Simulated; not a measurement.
Reactions of C$_{2}$H$_{8}$BFSi (`BC[SiH2]CF`).

Calculated with an electronic-structure code (gas phase, PBE0-D4/def2-TZVP geometries, no zero-point term in ΔE). CCSD(T)/CBS adds triple-zeta CCSD(T) − MP2 to the extrapolated MP2 energy (def2 sets, frozen cores). This one scheme is used for every species. Triplets are unrestricted, without spin–orbit coupling. For Br, Ge outer-core shells are correlated without core-valence functions, which leaves a few kJ/mol of doubt a bond. Scalar relativity is left out up to krypton. Each species was taken in one conformer, which may not be the lowest.

(1) Order these by ΔE at CCSD(T)/CBS, lowest first. (An estimate is asked.)
A. `BC[SiH2]CF` + `BCBF` → `BCB(B)F` + `C[SiH2]CF`
B. `BC[SiH2]CF` + H₂O → `BC[SiH2]O` + `CF`
C. `BC[SiH2]CF` + HBr → `FC[SiH2]Br` + `BC`
D. `BC[SiH2]CF` + CH₄ → `BC[SiH2]CC` + H–F
E. `BC[SiH2]CF` + H₂ → `C[SiH2]CF` + BH₃
F. `BC[SiH2]CF` → `BC[SiH2]F` + `[CH2]` (triplet)
G. `BC[SiH2]CF` + `C[C](=N)[GeH3]` → `[BH2][GeH2][C](C)=N` + `C[SiH2]CF`
H. `BC[SiH2]CF` + H₂ → `BC[SiH3]` + `CF`

Largest T1 diagnostic: 0.014, for `[BH2][GeH2][C](C)=N`.

Results:

(1) B (-25.5 kcal/mol), C (-19.1 kcal/mol), D (-14.8 kcal/mol), H (-9.1 kcal/mol), E (+1.4 kcal/mol), G (+6.6 kcal/mol), A (+10.9 kcal/mol), F (+54.0 kcal/mol).

Wall times of runs on species here: PBE0-D4/def2-TZVP vibrational analysis (17 runs), 0.15 s to 3.6 min each. They ran on 2 to 4 threads of various AMD EPYC and Arm Neoverse processors (where recorded). Some shared hosts; development build.
